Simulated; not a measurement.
Consider the ligand exchange at a B–S bond: `[CH3][AlH][BH]S` + NH₃ → `[CH3][AlH][BH]N` + H₂S.

Program: an electronic-structure code. Geometries: PBE0-D4/def2-TZVP. ΔE: electronic, gas phase. CCSD(T)/CBS is the MP2 limit (def2-TZVPP, def2-QZVPP) plus CCSD(T) − MP2 in def2-TZVPP, frozen cores. This one scheme is used for every species. Functionals use def2-TZVPP. One conformer a species, not always the lowest.

| level | ΔE (kJ/mol) |
| --- | --- |
| LDA (SPW92) | -36.7 |
| r2SCAN-D4 | -27.1 |
| BLYP | -35.7 |
| HF/def2-TZVPP | -38.6 |

(1) What does CCSD(T)/CBS give? (Best estimate.)

Largest T1 diagnostic among the species: 0.014.

Answers

(1) The calculation gave: -30.4 kJ/mol. The listed levels differ from it by -6.3, 3.3, -5.3, -8.2 kJ/mol.

Leaving LDA and LC-ωPBE aside and taking each functional with its dispersion term where it has one, the values, not all of them listed here, spread over 15.2 kJ/mol, from CAM-B3LYP-D4 to revPBE-D4. LDA lies −8.0 kJ/mol from PBE without D4. In def2-TZVPP, CCSD(T) changes the Hartree–Fock value by +5.5 kJ/mol (the triples alone add +2.1 kJ/mol) and MP2 changes it by +8.0 kJ/mol.

CCSD(T)/CBS has its own doubt, a few kJ/mol and more with outer-core shells, so smaller differences from it don't rank the levels.

Wall-clock times of runs on species here (3 to 11 atoms): revPBE-D4/def2-TZVPP single point (4 runs), 0.15 to 4.3 s each; PBE0-D4/def2-TZVP vibrational analysis (4 runs), 2.9 s to 4.4 min each. They ran on 2 threads of various AMD EPYC and Arm Neoverse processors (where recorded). Some hosts were shared, and the program was a development build.
